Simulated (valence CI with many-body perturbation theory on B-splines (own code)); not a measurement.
## Db92+: electric-dipole lines

Calculated by configuration interaction combined with many-body perturbation theory (CI+MBPT): three valence electrons over a frozen Dirac-Fock core [Ne], a basis of 11 s, 11 p, 10 d, 8 f, 5 g, 2 h functions for each j, with the one-electron correlation potential Σ1 (screened to all orders), the two-electron term Σ2, the three-electron term Σ3, Breit, model QED; selected single and double excitations, second order for the rest, scaled by the run's own slope (own B-spline code, finite nucleus).

No measured spectrum was set against this ion. As an estimate, large intervals hold to a few tenths of a per cent, small ones and those within an open d or f shell to about a per cent.

Lines 201 to 250 of 555 in falling wavelength, among levels below 669.66 Ry, chosen from the strongest by gf and those to the six lowest levels. Wavelengths and rates use the calculated energies. Electric multipoles are in the length gauge with retardation, E1 and E2 with the static RPA response of the core. Weak lines are less certain than strong ones. Lines between different terms over intervals too small for the method are left out, as are lines whose strength nearly cancels. Where a level lies close to another of its J and parity, the split of strength between their lines is uncertain.

Levels are named by their leading jj configuration (3d3/2^4 stands for four electrons in 3d with j = 3/2), which in mixed levels can hold well under half, so a name can repeat and another be missing. Letters in brackets count levels of one name in rising energy.

```
λ vac (Å)                          Upper                          Lower   A (s⁻¹)  S (a.u.)
    5.206     (3s 3p1/2 3d3/2) J=3/2 [a]             (3s 3p1/2^2) J=1/2  7.91e+10  2.20e-05
    5.205  (3p1/2 3p3/2 3d5/2) J=3/2 [a]         (3s 3p1/2 3d5/2) J=3/2  2.30e+13  6.40e-03
    5.201  (3p1/2 3p3/2 3d3/2) J=5/2 [b]     (3s 3p1/2 3d3/2) J=3/2 [b]  3.00e+13  1.25e-02
    5.199      (3p3/2 3d5/2^2) J=5/2 [a]             (3s 3d5/2^2) J=5/2  2.48e+13  1.03e-02
    5.198     (3s 3p3/2 3d3/2) J=5/2 [a]     (3s 3p1/2 3p3/2) J=3/2 [b]  1.23e+13  5.10e-03
    5.198      (3p1/2 3p3/2 3d5/2) J=7/2         (3s 3p1/2 3d5/2) J=7/2  5.33e+12  2.96e-03
    5.194  (3p3/2 3d3/2 3d5/2) J=5/2 [c]     (3s 3d3/2 3d5/2) J=3/2 [b]  1.77e+13  7.33e-03
    5.192      (3p3/2 3d5/2^2) J=7/2 [a]             (3s 3d5/2^2) J=5/2  4.66e+13  2.57e-02
    5.191  (3p1/2 3p3/2 3d5/2) J=5/2 [a]     (3s 3p1/2 3d5/2) J=5/2 [b]  1.44e+13  5.98e-03
    5.187         (3p3/2 3d5/2^2) J=11/2             (3s 3d5/2^2) J=9/2  6.14e+13  5.08e-02
    5.187      (3p1/2 3p3/2 3d5/2) J=9/2         (3s 3p1/2 3d5/2) J=7/2  1.70e+13  1.17e-02
    5.186          (3p3/2^2 3d3/2) J=5/2     (3s 3p3/2 3d3/2) J=3/2 [b]  7.17e+13  2.96e-02
    5.185          (3p1/2 3d3/2^2) J=5/2          (3p1/2^2 3d3/2) J=3/2  1.57e+13  6.48e-03
    5.183      (3d3/2^2 3d5/2) J=5/2 [a]  (3p1/2 3d3/2 3d5/2) J=3/2 [b]  6.22e+12  2.56e-03
    5.182  (3p3/2 3d3/2 3d5/2) J=7/2 [b]         (3s 3d3/2 3d5/2) J=9/2  1.11e+13  6.11e-03
    5.182  (3p1/2 3p3/2 3d3/2) J=5/2 [a]         (3s 3p1/2 3d3/2) J=5/2  8.02e+12  3.30e-03
    5.180      (3p3/2^2 3d3/2) J=3/2 [b]     (3s 3p3/2 3d3/2) J=1/2 [b]  7.32e+13  2.01e-02
    5.178  (3p3/2 3d3/2 3d5/2) J=3/2 [b]     (3s 3d3/2 3d5/2) J=3/2 [b]  1.86e+13  5.10e-03
    5.178      (3p3/2 3d5/2^2) J=3/2 [a]             (3s 3d5/2^2) J=1/2  3.34e+13  9.16e-03
    5.177          (3p3/2 3d5/2^2) J=1/2             (3s 3d5/2^2) J=3/2  6.48e+13  8.87e-03
    5.175  (3p3/2 3d3/2 3d5/2) J=3/2 [c]         (3s 3d3/2 3d5/2) J=1/2  3.74e+13  1.02e-02
    5.174      (3p3/2^2 3d5/2) J=5/2 [a]     (3s 3p3/2 3d5/2) J=3/2 [b]  5.31e+13  2.18e-02
    5.174  (3p3/2 3d3/2 3d5/2) J=7/2 [a]     (3s 3d3/2 3d5/2) J=5/2 [a]  3.32e+13  1.82e-02
    5.170      (3p3/2 3d3/2^2) J=3/2 [b]             (3s 3d3/2^2) J=1/2  8.49e+13  2.32e-02
    5.168  (3p3/2 3d3/2 3d5/2) J=7/2 [c]     (3s 3d3/2 3d5/2) J=5/2 [b]  2.33e+13  1.27e-02
    5.165  (3p3/2 3d3/2 3d5/2) J=5/2 [c]     (3s 3d3/2 3d5/2) J=5/2 [b]  1.79e+13  7.29e-03
    5.161          (3d3/2^2 3d5/2) J=3/2  (3p1/2 3d3/2 3d5/2) J=3/2 [b]  3.29e+13  8.93e-03
    5.160          (3p3/2 3d3/2^2) J=5/2  (3p1/2 3p3/2 3d3/2) J=3/2 [b]  7.13e+13  2.90e-02
    5.159          (3p1/2 3p3/2^2) J=3/2     (3s 3p1/2 3p3/2) J=3/2 [b]  5.94e+12  1.61e-03
    5.158     (3s 3p3/2 3d3/2) J=3/2 [b]             (3s^2 3d3/2) J=3/2  2.37e+13  6.42e-03
    5.156          (3p3/2 3d3/2^2) J=1/2  (3p1/2 3p3/2 3d3/2) J=3/2 [b]  3.70e+13  5.01e-03
    5.154  (3p3/2 3d3/2 3d5/2) J=5/2 [b]     (3s 3d3/2 3d5/2) J=7/2 [b]  6.30e+12  2.55e-03
    5.154  (3p3/2 3d3/2 3d5/2) J=5/2 [a]     (3s 3d3/2 3d5/2) J=3/2 [a]  2.00e+13  8.13e-03
    5.153          (3p3/2^2 3d5/2) J=3/2     (3s 3p3/2 3d5/2) J=5/2 [b]  4.17e+13  1.13e-02
    5.153  (3p3/2 3d3/2 3d5/2) J=5/2 [a]  (3p1/2 3p3/2 3d5/2) J=3/2 [b]  1.18e+13  4.78e-03
    5.152  (3p3/2 3d3/2 3d5/2) J=9/2 [b]     (3s 3d3/2 3d5/2) J=7/2 [c]  6.18e+13  4.17e-02
    5.152     (3s 3p3/2 3d3/2) J=5/2 [a]         (3s 3p1/2 3p3/2) J=5/2  1.55e+12  6.26e-04
    5.151  (3p3/2 3d3/2 3d5/2) J=3/2 [a]  (3p1/2 3p3/2 3d5/2) J=3/2 [b]  1.49e+13  4.03e-03
    5.151  (3p3/2 3d3/2 3d5/2) J=5/2 [b]     (3s 3d3/2 3d5/2) J=3/2 [a]  1.20e+13  4.86e-03
    5.150  (3p3/2 3d3/2 3d5/2) J=1/2 [a]     (3s 3d3/2 3d5/2) J=3/2 [a]  2.70e+13  3.65e-03
    5.150  (3p1/2 3p3/2 3d5/2) J=5/2 [b]         (3s 3p1/2 3d5/2) J=3/2  1.28e+13  5.16e-03
    5.150  (3p3/2 3d3/2 3d5/2) J=5/2 [b]  (3p1/2 3p3/2 3d5/2) J=3/2 [b]  7.35e+12  2.97e-03
    5.148  (3p1/2 3p3/2 3d3/2) J=3/2 [a]         (3s 3p1/2 3d3/2) J=5/2  1.63e+13  4.39e-03
    5.148      (3p3/2^2 3d3/2) J=3/2 [b]     (3s 3p3/2 3d3/2) J=5/2 [c]  5.33e+13  1.43e-02
    5.147          (3p3/2^2 3d5/2) J=3/2     (3s 3p3/2 3d5/2) J=3/2 [b]  3.93e+13  1.06e-02
    5.147  (3p3/2 3d3/2 3d5/2) J=3/2 [c]     (3s 3d3/2 3d5/2) J=3/2 [b]  3.53e+13  9.50e-03
    5.146          (3p3/2^2 3d5/2) J=7/2     (3s 3p3/2 3d5/2) J=7/2 [a]  3.55e+13  1.91e-02
    5.145          (3p3/2^2 3d5/2) J=9/2     (3s 3p3/2 3d5/2) J=7/2 [a]  6.07e+12  4.08e-03
    5.145      (3d3/2^2 3d5/2) J=5/2 [a]  (3p1/2 3d3/2 3d5/2) J=5/2 [b]  4.15e+13  1.67e-02
    5.145  (3p3/2 3d3/2 3d5/2) J=1/2 [b]         (3s 3d3/2 3d5/2) J=1/2  7.88e+13  1.06e-02
```

The calculation behind this took 81 s (wall time) on one thread of Intel Xeon Platinum 8559C (Emerald Rapids). The host was shared with other jobs, which can slow a run.
